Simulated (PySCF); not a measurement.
**A ladder of Hamiltonians for Hs⁹⁰⁺ (hassium, charge +90)**

Occupied: 1s1/2, 2s1/2, 2p1/2, 2p3/2, 3s1/2, 3p1/2, 3p3/2. Hartree-Fock calculated with PySCF 2.14 in an uncontracted even-tempered set (16 s from 18 bohr⁻², ratio 2.7; 14 p from 22 bohr⁻², ratio 2.7), Gaussian nucleus throughout. NR is non-relativistic, sf-X2C the spin-free one-electron X2C Hamiltonian, X2C adds the bare one-electron spin-orbit term, X2C-SNSO screens it by Boettger's factors, DC is four-component Dirac-Coulomb, and the Gaunt and Breit terms are added at first order (total energies over the DC spinors, levels after relaxing the spinors in that mean field). QED terms are absent. Levels marked empty are virtual spinors of this ion; the basis has s and p functions only, so 3d, which can lie below the n = 4 levels, is absent.

```
Hamiltonian  E (hartree)  E − E(DC) (hartree)  CPU seconds
         NR  -26618.2384            4999.8983         0.21
     sf-X2C  -31323.2340             294.9028         0.16
        X2C  -31597.6045              20.5323         0.16
   X2C-SNSO  -31585.1561              32.9807         0.16
         DC  -31618.1368               0.0000          7.5
   DC+Gaunt  -31555.2916              62.8452           12
   DC+Breit  -31560.9071              57.2297           39
```

| level (eV) | NR | sf-X2C | X2C | X2C-SNSO | DC | DC+Gaunt | DC+Breit |
| --- | --- | --- | --- | --- | --- | --- | --- |
| 1s1/2 | -149482.2 | -183282.0 | -183051.8 | -183062.3 | -183444.2 | -182505.2 | -182569.4 |
| 2s1/2 | -33676.9 | -43720.7 | -43651.7 | -43654.7 | -43728.0 | -43602.8 | -43614.6 |
| 2p1/2 | -33045.6 | -35820.1 | -42874.1 | -42673.7 | -42756.4 | -42556.5 | -42571.0 |
| 2p3/2 | -33045.6 | -35820.1 | -33713.4 | -33748.9 | -33789.9 | -33682.5 | -33698.0 |
| 3s1/2 | -13960.0 | -17056.1 | -17036.0 | -17036.9 | -17055.2 | -17023.1 | -17027.1 |
| 3p1/2 | -13687.5 | -14806.6 | -16691.5 | -16639.9 | -16662.3 | -16612.4 | -16617.3 |
| 3p3/2 | -13687.5 | -14806.6 | -14215.7 | -14225.7 | -14235.8 | -14207.6 | -14212.8 |
| 4s1/2 (empty) | -7433.8 | -8650.6 | -8645.2 | -8645.4 | -8651.9 | -8639.3 | -8641.2 |
| 4p1/2 (empty) | -7320.1 | -7815.7 | -8531.7 | -8512.2 | -8520.8 | -8501.6 | -8503.9 |
| 4p3/2 (empty) | -7320.1 | -7815.7 | -7592.2 | -7596.0 | -7599.4 | -7588.8 | -7591.0 |

```
interval (eV)    X2C  X2C-SNSO     DC  DC+Gaunt  DC+Breit
2p3/2 − 2p1/2   9161      8925   8967      8874      8873
3p3/2 − 3p1/2   2476      2414   2427      2405      2405
4p3/2 − 4p1/2  939.5     916.2  921.4     912.8     912.9
```

Weight of the small component: 1s1/2 0.188, 2s1/2 0.0464, 2p1/2 0.0467, 2p3/2 0.0366, 3s1/2 0.0178, 3p1/2 0.0177, 3p3/2 0.0149, 4s1/2 0.00878, 4p1/2 0.00884, 4p3/2 0.00739.

Koopmans' value for the highest occupied level at DC+Breit: 14212.8 eV, against an ionisation energy of 14200 ± 300 eV (theoretical estimate listed by NIST; NIST Atomic Spectra Database, ionization energies); the former lacks relaxation, correlation, QED and recoil.

The whole ladder took 61 s of wall time on 1 thread of AMD EPYC 9R45 96-Core Processor (shared host), launched as `OMP_NUM_THREADS=1 python relrun2.py TASK.json OUT` (a driver that calls PySCF for each Hamiltonian).
